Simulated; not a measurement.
Compare A (`BC(F)BC`) with its isomer B (`BC(B)(C)F`).

Computed with an electronic-structure code on PBE0-D4/def2-TZVP structures; ΔE is electronic, products minus reactants. CCSD(T)/CBS adds triple-zeta CCSD(T) − MP2 to the extrapolated MP2 energy (def2 sets, frozen cores). DFT in def2-TZVPP. B3LYP here is the variant with VWN-RPA as its local correlation; programs differ in this. One conformer a species, not always the lowest.

Problem. Which is lower in electronic energy at CCSD(T)/CBS, and by how much? (Estimate.)

Solution. The program gave: A, by 14.0 kcal/mol.

Problem. Give E(B) − E(A) in kcal/mol with ωB97M-V, B2PLYP, HF/def2-TZVPP, B3LYP, r2SCAN-D4, PBE-D4, MP2/def2-TZVPP. (An estimate is asked.)

Solution. Computed: ωB97M-V 13.8, B2PLYP 15.5, HF/def2-TZVPP 22.2, B3LYP 16.7, r2SCAN-D4 13.5, PBE-D4 12.0, MP2/def2-TZVPP 12.8. None reverses the order clearly.

Largest T1 diagnostic: 0.012.

From PBE to PBE0 (25 % exact exchange), in def2-TZVPP and without D4, E(B) − E(A) moves by +0.7 kcal/mol. In def2-TZVPP, CCSD(T) changes the Hartree–Fock value by −8.1 kcal/mol (the triples alone add −1.4 kcal/mol) and MP2 changes it by −9.5 kcal/mol.

Wall-clock times of runs on species here (12 atoms): PBE0-D4/def2-TZVPP single point (2 runs), 2.5 to 2.9 s each; CCSD(T)/def2-TZVPP single point (2 runs), 2.3 to 2.9 min each. They ran on 4 threads of Arm Neoverse V1. The hosts were shared, and the program was a development build.
